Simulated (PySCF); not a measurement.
The group X on acetyl-X is varied. Gas-phase values, no solvent. One relaxed conformer stands for each flexible species; it need not be the lowest. Strings in code marks are SMILES.

Delta-SCF ions had no search for a lower state. Excitations are Tamm–Dancoff values on a coarser integration grid. The basis has no diffuse functions, so Rydberg states are missing or too high.

A: X = germyl (`[GeH3][C](C)=O`)
B: X = methylamino
C: X = thioformyl (`C(C=S)(C)=O` (O–C–C–S torsion 180°))
D: X = formyl

Task: Rank these by vertical ionisation energy (Delta-SCF) (lowest first), as PySCF 2.14.0 with TPSSh-D3(BJ)/def2-TZVP // B3LYP-D3(BJ)/def2-TZVP gives it.

Result: A (8.85 eV), C (8.99 eV), B (9.34 eV), D (9.56 eV)
